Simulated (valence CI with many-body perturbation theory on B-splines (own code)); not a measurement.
# Fm¹⁹⁺: electric-dipole lines

Level of theory: valence CI with perturbative core correlation (CI+MBPT): three valence electrons over a frozen Dirac-Fock core [Xe] 4f14 5d10, a basis of 8 s, 8 p, 9 d, 9 f, 6 g, 3 h, 2 i functions for each j, with the one-electron correlation potential Σ1, the two-electron term Σ2, the three-electron term Σ3, Breit, model QED; selected CI, second order for the rest, scaled by the run's own slope (own B-spline code, finite nucleus).

No measured spectrum was set against this ion. As an estimate, terms of the open shell hold to a few per cent of their energy, and close levels can change places; configurations with another count of f electrons can be misplaced by thousands of cm⁻¹. Core correlation moves these levels by up to 16000 cm⁻¹, and in measured spectra 5 to 20 % of such shifts remained as error; rates that hang on mixing are uncertain with them.

Lines 151 to 200 of 209 in falling wavelength, among levels below 52.628 eV, chosen from the strongest by gf and those to the six lowest levels. Wavelengths and rates use the calculated energies, so an error of 4000 cm⁻¹ moves a line at 452.6 Å by 1.8 % and its rate by three times that or more. Electric multipoles are in the length gauge, E1 and E2 with the static RPA response of the core. Weak lines are less certain than strong ones. Lines between different terms over intervals too small for the method are left out, as are lines whose strength nearly cancels. The highest levels of a list are the least certain.

Levels are named by their leading jj configuration (3d3/2^4 stands for four electrons in 3d with j = 3/2), which in mixed levels can hold well under half, so a name can repeat and another be missing. Letters in brackets count levels of one name in rising energy.

| λ vac (Å) | Upper | Lower | A (s⁻¹) | S (a.u.) with core polarisation | S without |
| --- | --- | --- | --- | --- | --- |
| 452.6 | (5f5/2^2 5f7/2) J=5/2 [b] | (5f5/2^2 6s) J=3/2 | 1.35e+05 | 3.72e-05 | 5.33e-05 |
| 449.3 | (5f5/2^2 6p1/2) J=9/2 | (5f5/2 5f7/2 6s) J=7/2 [b] | 4.19e+07 | 1.88e-02 | 2.76e-02 |
| 448.9 | (5f5/2^2 5f7/2) J=11/2 [b] | (5f5/2^2 6s) J=9/2 | 1.40e+05 | 7.52e-05 | 1.14e-04 |
| 448.6 | (5f5/2 5f7/2^2) J=11/2 [b] | (5f5/2 5f7/2 6s) J=9/2 [a] | 9.03e+06 | 4.83e-03 | 7.19e-03 |
| 447.7 | (5f5/2^2 5f7/2) J=7/2 [b] | (5f5/2^2 6s) J=7/2 | 2.21e+05 | 7.83e-05 | 1.19e-04 |
| 447.5 | (5f5/2 5f7/2^2) J=5/2 [b] | (5f5/2 5f7/2 6s) J=5/2 [a] | 2.52e+07 | 6.68e-03 | 9.86e-03 |
| 444.5 | (5f7/2^3) J=9/2 | (5f5/2 5f7/2 6s) J=7/2 [b] | 2.11e+06 | 9.15e-04 | 1.34e-03 |
| 444.3 | (5f5/2 5f7/2^2) J=9/2 [a] | (5f5/2^2 6s) J=9/2 | 6.65e+06 | 2.88e-03 | 4.21e-03 |
| 444.3 | (5f5/2 5f7/2^2) J=7/2 [b] | (5f5/2 5f7/2 6s) J=9/2 [a] | 5.97e+06 | 2.07e-03 | 3.03e-03 |
| 444.1 | (5f5/2^2 6p1/2) J=9/2 | (5f5/2 5f7/2 6s) J=9/2 [b] | 1.48e+08 | 6.40e-02 | 9.43e-02 |
| 443.3 | (5f7/2^2 6s) J=7/2 | (5f5/2 6s^2) J=5/2 | 2.77e+06 | 9.51e-04 | 1.43e-03 |
| 441.9 | (5f5/2 5f7/2^2) J=9/2 [c] | (5f5/2 5f7/2 6s) J=11/2 [a] | 2.63e+06 | 1.12e-03 | 1.67e-03 |
| 441.8 | (5f5/2 6s 6p1/2) J=7/2 | (5f7/2 6s^2) J=7/2 | 4.64e+07 | 1.58e-02 | 2.35e-02 |
| 441.3 | (5f5/2 5f7/2^2) J=11/2 [b] | (5f5/2 5f7/2 6s) J=11/2 [a] | 1.38e+07 | 7.00e-03 | 1.04e-02 |
| 432.1 | (5f5/2^2 5f7/2) J=5/2 [b] | (5f5/2^2 6s) J=7/2 | 1.24e+05 | 2.96e-05 | 4.19e-05 |
| 431.6 | (5f5/2 5f7/2^2) J=9/2 [a] | (5f5/2^2 6s) J=7/2 | 9.27e+06 | 3.68e-03 | 5.45e-03 |
| 430.6 | (5f5/2 5f7/2^2) J=9/2 [b] | (5f5/2^2 6s) J=9/2 | 2.59e+06 | 1.02e-03 | 1.52e-03 |
| 430.4 | (5f5/2 5f7/2^2) J=3/2 [a] | (5f5/2^2 6s) J=3/2 | 9.79e+05 | 1.54e-04 | 2.30e-04 |
| 429.7 | (5f5/2 5f7/2^2) J=5/2 [a] | (5f5/2^2 6s) J=5/2 | 8.96e+06 | 2.11e-03 | 3.12e-03 |
| 429.7 | (5f5/2^2 6p1/2) J=9/2 | (5f5/2 5f7/2 6s) J=7/2 [a] | 5.37e+06 | 2.10e-03 | 3.09e-03 |
| 429.7 | (5f7/2^2 6s) J=5/2 | (5f5/2 6s^2) J=5/2 | 4.68e+06 | 1.10e-03 | 1.61e-03 |
| 428.9 | (5f5/2^2 6p1/2) J=9/2 | (5f5/2 5f7/2 6s) J=9/2 [a] | 1.09e+08 | 4.26e-02 | 6.28e-02 |
| 428.6 | (5f5/2 5f7/2^2) J=7/2 [a] | (5f5/2^2 6s) J=9/2 | 1.51e+07 | 4.68e-03 | 6.91e-03 |
| 426.7 | (5f5/2 6s 6p1/2) J=5/2 [b] | (5f7/2 6s^2) J=7/2 | 7.57e+07 | 1.74e-02 | 2.60e-02 |
| 423.4 | (5f5/2 5f7/2^2) J=11/2 [a] | (5f5/2^2 6s) J=9/2 | 2.18e+05 | 9.80e-05 | 1.49e-04 |
| 422.6 | (5f5/2 6s 6p1/2) J=5/2 [a] | (5f5/2 6s^2) J=5/2 | 4.22e+08 | 9.42e-02 | 1.40e-01 |
| 422.1 | (5f5/2^2 6p1/2) J=9/2 | (5f5/2 5f7/2 6s) J=11/2 [a] | 3.79e+06 | 1.41e-03 | 2.09e-03 |
| 420.5 | (5f5/2 5f7/2^2) J=5/2 [a] | (5f5/2^2 6s) J=3/2 | 3.66e+06 | 8.05e-04 | 1.19e-03 |
| 418.7 | (5f5/2 5f7/2^2) J=9/2 [b] | (5f5/2^2 6s) J=7/2 | 9.75e+05 | 3.53e-04 | 5.16e-04 |
| 417.9 | (5f7/2^3) J=9/2 | (5f5/2 5f7/2 6s) J=11/2 [a] | 2.30e+06 | 8.30e-04 | 1.21e-03 |
| 416.8 | (5f5/2 5f7/2^2) J=7/2 [a] | (5f5/2^2 6s) J=7/2 | 6.03e+06 | 1.72e-03 | 2.56e-03 |
| 415.6 | (5f7/2 6s 6p1/2) J=7/2 [a] | (5f7/2 6s^2) J=7/2 | 3.80e+08 | 1.08e-01 | 1.60e-01 |
| 412.8 | (5f5/2 5f7/2^2) J=1/2 | (5f5/2^2 6s) J=3/2 | 4.15e+05 | 2.88e-05 | 4.39e-05 |
| 412.3 | (5f5/2 5f7/2^2) J=3/2 [b] | (5f5/2^2 6s) J=5/2 | 1.32e+08 | 1.82e-02 | 2.70e-02 |
| 410.3 | (5f7/2^2 6s) J=3/2 | (5f5/2 6s^2) J=5/2 | 1.44e+08 | 1.96e-02 | 2.91e-02 |
| 407.0 | (5f5/2 5f7/2^2) J=9/2 [c] | (5f5/2^2 6s) J=9/2 | 8.71e+07 | 2.90e-02 | 4.26e-02 |
| 406.5 | (5f5/2 5f7/2^2) J=11/2 [b] | (5f5/2^2 6s) J=9/2 | 9.16e+05 | 3.64e-04 | 5.29e-04 |
| 403.8 | (5f5/2 5f7/2^2) J=5/2 [b] | (5f5/2^2 6s) J=5/2 | 1.18e+08 | 2.29e-02 | 3.37e-02 |
| 403.8 | (5f5/2 5f7/2^2) J=3/2 [b] | (5f5/2^2 6s) J=3/2 | 4.25e+07 | 5.53e-03 | 8.14e-03 |
| 402.9 | (5f5/2 5f7/2^2) J=7/2 [b] | (5f5/2^2 6s) J=9/2 | 5.45e+06 | 1.41e-03 | 2.09e-03 |
| 402.8 | (5f5/2 5f7/2^2) J=5/2 [a] | (5f5/2^2 6s) J=7/2 | 4.99e+01 | 9.65e-09 | 5.44e-08 |
| 396.4 | (5f5/2 5f7/2^2) J=9/2 [c] | (5f5/2^2 6s) J=7/2 | 1.52e+08 | 4.67e-02 | 6.87e-02 |
| 395.9 | (5f5/2 6s 6p1/2) J=7/2 | (5f5/2 6s^2) J=5/2 | 3.08e+09 | 7.54e-01 | 1.12e+00 |
| 395.6 | (5f5/2 5f7/2^2) J=5/2 [b] | (5f5/2^2 6s) J=3/2 | 1.53e+08 | 2.81e-02 | 4.14e-02 |
| 392.4 | (5f5/2 5f7/2^2) J=7/2 [b] | (5f5/2^2 6s) J=7/2 | 3.39e+06 | 8.08e-04 | 1.20e-03 |
| 390.2 | (5f5/2^2 6p1/2) J=9/2 | (5f5/2^2 6s) J=9/2 | 2.85e+09 | 8.36e-01 | 1.23e+00 |
| 388.4 | (5f7/2 6s 6p1/2) J=9/2 | (5f7/2 6s^2) J=7/2 | 3.28e+09 | 9.49e-01 | 1.41e+00 |
| 386.6 | (5f7/2^3) J=9/2 | (5f5/2^2 6s) J=9/2 | 1.92e+06 | 5.47e-04 | 8.05e-04 |
| 385.9 | (5f5/2 6s 6p1/2) J=3/2 | (5f5/2 6s^2) J=5/2 | 2.98e+09 | 3.38e-01 | 5.03e-01 |
| 383.7 | (5f5/2 6s 6p1/2) J=5/2 [b] | (5f5/2 6s^2) J=5/2 | 3.51e+09 | 5.88e-01 | 8.76e-01 |

The run behind this took 2.7 min on one thread of Intel Xeon at 2.3 GHz. The host was shared, so the time is rough.
